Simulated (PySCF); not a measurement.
## Finite-field polarisability of Ta (tantalum, neutral)

[Xe] 4f14 5d3 6s2, high-spin 4F determinant. All numbers are calculated (PySCF 2.14, scalar relativity through the core potential, in def2-TZVPPD with the def2 core potential (60 electrons) (6s5p3d2f1g, 59 functions)). Frozen: 5s2 5p6. Energy changes in a uniform field (μhartree):

```
axis  F (au)        HF       MP2      CCSD   CCSD(T)
   x  0.0014  -105.032   -61.835   -85.305   -84.224
   x  0.0028  -420.256  -246.776  -341.145  -336.833
   y  0.0014  -105.032   -61.835   -85.305   -84.224
   y  0.0028  -420.256  -246.776  -341.145  -336.833
   z  0.0014  -105.032   -61.835   -85.305   -84.224
   z  0.0028  -420.256  -246.776  -341.145  -336.833
```

Task: Derive α along x at CCSD(T) from the two fields.

Result: With ΔE = −αF²/2 − γF⁴/24, α = −(16 ΔE(F) − ΔE(2F))/(6F²) = 85.95 bohr³.

Task: And the mean polarisability at each level?

Result: HF 107.2, MP2 63.14, CCSD 87.05, CCSD(T) 85.95 bohr³. Reference: 74 ± 20 bohr³ (recommended; Schwerdtfeger and Nagle, table of static dipole polarizabilities (2023 update)).

Spin-orbit coupling, absent here, splits the open shell strongly.
